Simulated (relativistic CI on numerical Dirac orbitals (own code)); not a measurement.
Calculated at this level of theory: Dirac-Coulomb-Breit CI, separate exchange-only KLI orbitals for each configuration, model QED, unscaled Slater integrals (own radial code, finite nucleus).

The strongest absorption lines from the ground level of an ion, among the configurations computed and to levels below about 31900 eV (vacuum wavelength in Å, gf): 0.3923 (0.064), 0.4022 (0.061), 0.4168 (3.3e-06), 0.4951 (0.19), 0.5299 (0.00029), 0.5352 (0.27), 1.8474 (0.47), 36.054 (0.0066).

Problem. Which ion is it?
A. Fm96+
B. Fm98+
C. Lv112+
D. Hs104+

Solution. A. Fm96+ has 4 electrons and the ground level 2s² ¹S0; the strongest line goes to 2s2p ¹P°1. The pattern of lines fixes the number of electrons, and along that sequence the line energies rise steadily with the charge (about as its square where n changes within one kind of shell, about linearly where n is kept but much faster in heavy ions where fine structure, which grows about as Z⁴, sets the gap, and irregularly where shells cross), which fixes Z. Configurations outside the model, such as inner-shell arrays, can give stronger lines. At this charge energies of transitions that change n are usually good to better than 1 %, and those within a shell (Δn = 0) to a few per cent.

LS names give the leading component of a level, which can be under half, so a name can repeat, a term be missing and a line seem to break the LS rules.

Cost: the calculation behind this needed 0.99 s of wall time on one thread (processor not recorded).
